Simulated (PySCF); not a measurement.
# Static response to an electric field

Species: C5H9BCl2S.
Cartesian coordinates in Å at the PBE0-D3(BJ)/def2-SVP level; atoms count from 1:
```
atom  x, y, z in Å
Cl1    5.499    1.366    0.904
B2     4.901    0.217   -0.270
Cl3    6.062   -0.748   -1.153
C4     3.360    0.036   -0.524
C5     2.478    1.233   -0.181
C6     0.999    0.983   -0.456
C7     0.426   -0.191    0.330
C8     1.148   -1.498    0.045
S9     2.910   -1.439    0.476
H10    3.224   -0.252   -1.583
H11    2.819    2.107   -0.764
H12    2.626    1.489    0.881
H13    0.427    1.895   -0.222
H14    0.856    0.801   -1.537
H15    0.485    0.020    1.411
H16   -0.643   -0.315    0.085
H17    1.051   -1.781   -1.017
H18    0.737   -2.325    0.645
```

Level: PBE0/def2-SVPD (PySCF), static field, nuclei fixed, core orbitals frozen in the response. The polarisability tensor in these axes (au):

```
x   137.15   3.29  -3.13
y     3.29 114.92   4.80
z    -3.13   4.80 100.90
```

Q: Give the principal values, the mean and the anisotropy Δα = √{½[(α1 − α2)² + (α2 − α3)² + (α1 − α3)²]}.

A: Principal values 99.00, 116.18 and 137.79 au; mean 117.65 au = 17.43 Å³ = 19.40 × 10⁻⁴⁰ C²·m²/J; Δα = 33.67 au (29 % of the mean).

Q: What is the dipole moment, and where does it point?

A: (-2.75, 0.85, -0.98) D, 3.04 D in size, pointing from the negative to the positive side. Measured along this direction, the outermost atoms are Cl3 at the negative end and H16 at the positive end.

Q: Sum over states: ᾱ = Σ f/ω², ω in Eh. What share falls to these 10 lowest TDDFT singlets (eV, f)? 3.72, 0.0002; 5.36, 0.0008; 5.56, 0.0083; 5.80, 0.0003; 5.88, 0.0189; 5.94, 0.0222; 6.39, 0.0261; 6.64, 0.0159; 6.68, 0.0343; 6.77, 0.0057.

A: They add up to 2.51 au, 2.1 % of the 117.65 au; the largest single term is 0.57 au, from the state at 6.68 eV. Terms in order: 0.01, 0.02, 0.20, 0.01, 0.41, 0.47, 0.47, 0.27, 0.57, 0.09 au. Higher excitations give the rest. The strengths listed sum to 0.133.

Q: Find the Langevin capture rate constant for O2+ (31.990 u) meeting this molecule (181.990 u), k = 2.342 × 10⁻⁹ cm³/s × √(α in Å³ / reduced mass in u).

A: The reduced mass is 27.21 u, so k = 1.87 × 10⁻⁹ cm³/s. The formula leaves out the permanent dipole, which adds to the capture rate.

Q: In a dilute gas of rigid molecules at 298 K, how does the orientational term μ²/3kT compare with the electronic polarisability?

A: In Gaussian units μ²/3kT = 74.77 Å³ against 17.43 Å³, a ratio of 4.29; the Debye molar polarisation (4π/3)N_A(α + μ²/3kT) is 232.6 cm³/mol, leaving out the vibrational part.

Q: Molar refractivity from α?

A: Lorentz–Lorenz: R = (4π/3)N_A α = 2.5225 cm³/(mol·Å³) × 17.43 Å³ = 44.0 cm³/mol, in the limit of long wavelengths.

Geometry: PBE0-D3(BJ)/def2-SVP, one conformer, isolated molecule.

These values come from a run that also computed excited states and ΔSCF ions. On one thread of an Arm Neoverse V1, on a shared host, this took 3.3 min (with the writing of density and orbital grids) and 1.1 GiB of memory at its peak.
